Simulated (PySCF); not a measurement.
Ligand exchange on a metal centre used in film growth or etching (Mo Cl-NH2). Isolated molecules, 0 K electronic values unless said otherwise. One relaxed conformer stands for each flexible species; it need not be the lowest.

Computed with PySCF 2.14.0 with B3LYP-D3(BJ)/def2-TZVP // TPSS-D3(BJ)/def2-SVP. All candidates: neutral, multiplicity 1. B3LYP has the VWN-RPA correlation part, as in Gaussian. 

* **HOMO**: -6.33 eV
* **HOMO–LUMO gap**: 3.47 eV
* **LUMO**: -2.86 eV

Q: Which member has these values?
A. [Mo(Cl)2(NH2)4]
B. [Mo(NH2)6]
C. [Mo(Cl)(NH2)5]
D. [Mo(Cl)3(NH2)3]

A: C, [Mo(Cl)(NH2)5]. The others give [Mo(NH2)6]: -5.94 eV, 3.89 eV, -2.05 eV; [Mo(Cl)3(NH2)3]: -7.71 eV, 3.54 eV, -4.17 eV; [Mo(Cl)2(NH2)4]: -6.75 eV, 3.19 eV, -3.56 eV
